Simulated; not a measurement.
Reaction (ligand exchange at a B–O bond): `FB(F)OC(F)(F)F` + `OBCO` → `OBCOB(F)F` + `OC(F)(F)F`

Gas-phase electronic energies from the program, PBE0-D4/def2-TZVP geometries. CBS: MP2 limit from def2 TZ/QZ plus the TZ coupled-cluster correction, frozen cores. Each species was taken in one conformer, which may not be the lowest.

```csv
species,CCSD(T)/CBS(def2) energy (Eh)
`FB(F)OC(F)(F)F`,-637.16286
`OBCO`,-216.24147
`OBCOB(F)F`,-440.20447
`OC(F)(F)F`,-413.21409
```

**Question.** Work out ΔE.

**Answer.** ΔE = (-440.20447) + (-413.21409) − (-637.16286) − (-216.24147) = -0.01423 Eh = -8.9 kcal/mol.

Largest T1 diagnostic among the species: 0.013.

Leaving LDA and LC-ωPBE aside and taking each functional with its dispersion term where it has one, the values, not all of them listed here, spread over 1.2 kcal/mol, from CAM-B3LYP-D4 to B97M-V. At CCSD(T), def2-SVP lies −1.8 kcal/mol from the extrapolated value and def2-TZVPP −0.2 kcal/mol.

Wall times of runs on species here: CCSD(T)/def2-TZVPP single point (4 runs), 26 s to 8.6 min each. They ran on 2 to 4 threads of Arm Neoverse V1 or Arm Neoverse V2 (where recorded). Some shared hosts; development build.
